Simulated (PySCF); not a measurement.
Two species compared at the same levels of theory.

First species: SiEt2F2, C4H10F2Si.
Z-matrix (Å and degrees, PBE0-D3(BJ)/def2-SVP geometry), rows numbered from 1:
```
Si
C   1  1.8555
C   2  1.5282  1  113.53
H   2  1.1044  1  107.86  3  -123.30
H   2  1.1044  1  107.62  3   123.06
H   3  1.1004  2  111.65  1  -179.87
H   3  1.1003  2  111.14  1   -59.42
H   3  1.1004  2  111.10  1    59.91
C   1  1.8556  2  116.50  3   175.77
C   9  1.5278  1  114.25  2   179.60
H   9  1.1045  1  107.60  2    56.05
H   9  1.1047  1  107.37  2   -57.17
H  10  1.1004  9  111.63  1   179.65
H  10  1.1007  9  111.23  1   -60.05
H  10  1.1007  9  111.20  1    59.42
F   1  1.6267  2  108.53  3    52.57
F   1  1.6270  2  108.54  3   -60.86
```

Second species: C₃H₁₁AlClN.
SMILES: `C[N+](C)(C)[AlH2-][Cl]`

Levels: B3LYP/def2-SVPD for HOMO energy, LUMO energy, HOMO–LUMO gap and static isotropic polarisability; TDDFT B3LYP/def2-SVPD for lowest singlet excitation; TDA B3LYP/def2-SVPD for lowest triplet excitation (Tamm–Dancoff). Geometries: PBE0-D3(BJ)/def2-SVP. Each structure is a single optimised conformer of the isolated species, non-relativistic unless stated. Electronic properties by PySCF.

Dipoles, sizes and rotational constants follow the conformer. The torsions of the flexible species, by atom-mapped SMILES:
- `[CH3:1][N+:2]([CH3:3])([CH3:4])[AlH2-:5][Cl:6]`: C1–N2–Al5–Cl6 179°

```csv
property,column X,column Y
HOMO energy,-8.20 eV,-7.32 eV
LUMO energy,0.06 eV,-0.12 eV
HOMO–LUMO gap,8.26 eV,7.20 eV
lowest singlet excitation,7.36 eV,6.47 eV
lowest triplet excitation (Tamm–Dancoff),7.21 eV,6.22 eV
static isotropic polarisability,73.4 au,88.9 au
```

(1) Which column belongs to which species?

(2) How does each property change from the first species to the second?

Results:

(1) Column X is the first species and column Y the second. The first has 17 atoms and 66 electrons, the second 17 and 66.

(2) HOMO energy +0.88 eV; LUMO energy -0.18 eV; HOMO–LUMO gap -1.06 eV; lowest singlet excitation -0.89 eV; lowest triplet excitation (Tamm–Dancoff) -0.99 eV; static isotropic polarisability +15.5 au.

On the first: The principal polarisabilities are 64.0, 67.8 and 88.5 au; their mean is the isotropic value. The polarisability is 10.88 Å³ as a volume (1 au = 0.148185 Å³), or 1.11 au for each of the 66 electrons.

On the second: No computed singlet falls in the visible range (750 to 380 nm, 1.65 to 3.26 eV); S1 lies 3.21 eV above its blue end. S1 lies 0.73 eV below the HOMO–LUMO gap; its leading configuration is HOMO→LUMO, weight 0.92.

Of two timed runs behind this (TDDFT B3LYP/def2-SVPD; inputs of 17 atoms), the shorter needed 83 s of wall time and the longer 2.9 min, on one thread of Intel Xeon at 2.7 GHz (where recorded). Some hosts were shared, so the times are rough.
